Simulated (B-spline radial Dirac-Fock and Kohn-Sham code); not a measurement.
**Scattering functions of Np³⁶⁺**

System: Np³⁶⁺, 1s2 2s2 2p6 3s2 3p6 3d10 4s2 4p6 4d10 4f11.

The computed values come from an atomic code on a B-spline grid: relativistic Hartree-Fock (Dirac-Fock) wave functions, averaged over the configuration. f₀ is the Fourier transform of the spherical electron density, S the Waller-Hartree incoherent function, and s = sin θ/λ.

| s (Å⁻¹) | f₀ | S |
| --- | --- | --- |
| 0 | 57.000 | 0.000 |
| 0.05 | 56.927 | 0.052 |
| 0.1 | 56.707 | 0.208 |
| 0.15 | 56.344 | 0.465 |
| 0.2 | 55.841 | 0.820 |
| 0.25 | 55.204 | 1.266 |
| 0.3 | 54.440 | 1.797 |
| 0.35 | 53.557 | 2.406 |
| 0.4 | 52.565 | 3.084 |
| 0.45 | 51.474 | 3.822 |
| 0.5 | 50.295 | 4.612 |
| 0.6 | 47.718 | 6.308 |
| 0.7 | 44.932 | 8.104 |
| 0.8 | 42.029 | 9.939 |
| 0.9 | 39.100 | 11.765 |
| 1 | 36.222 | 13.549 |
| 1.1 | 33.462 | 15.268 |
| 1.2 | 30.869 | 16.911 |
| 1.4 | 26.313 | 19.965 |
| 1.6 | 22.673 | 22.741 |
| 1.8 | 19.897 | 25.290 |
| 2 | 17.835 | 27.652 |
| 2.5 | 14.614 | 32.815 |
| 3 | 12.501 | 36.911 |
| 3.5 | 10.617 | 40.043 |
| 4 | 8.912 | 42.458 |
| 5 | 6.465 | 45.975 |
| 6 | 5.213 | 48.448 |

f₀ starts at the number of electrons, 57, and has fallen to half at s ≈ 1.30 Å⁻¹. The sum of ⟨r²⟩ over the electrons is 3.992 bohr².
